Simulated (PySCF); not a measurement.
**Finite-field polarisability of Si⁻ (silicon, charge -1)**

[Ne] 3s2 3p3, high-spin 4S determinant. Calculation: PySCF 2.14, in dyall-av3z; the non-relativistic Hamiltonian (point nucleus). Frozen: [Ne]. Energy changes in a uniform field (μhartree):

```json
{"axis": "x", "F (au)": "0.0013", "HF": "-96.053", "MP2": "-95.886", "CCSD": "-97.440", "CCSD(T)": "-98.871"}
{"axis": "x", "F (au)": "0.0026", "HF": "-385.300", "MP2": "-384.377", "CCSD": "-390.722", "CCSD(T)": "-396.441"}
```

Derive α along x at CCSD(T) from the two fields.

With ΔE = −αF²/2 − γF⁴/24, α = −(16 ΔE(F) − ΔE(2F))/(6F²) = 116.9 bohr³.

And the mean polarisability at each level?

HF 113.6, MP2 113.4, CCSD 115.2, CCSD(T) 116.9 bohr³.

The polarisability of an anion needs two sets of diffuse s and p functions; this basis lacks them, so these values show the method and not the converged property.
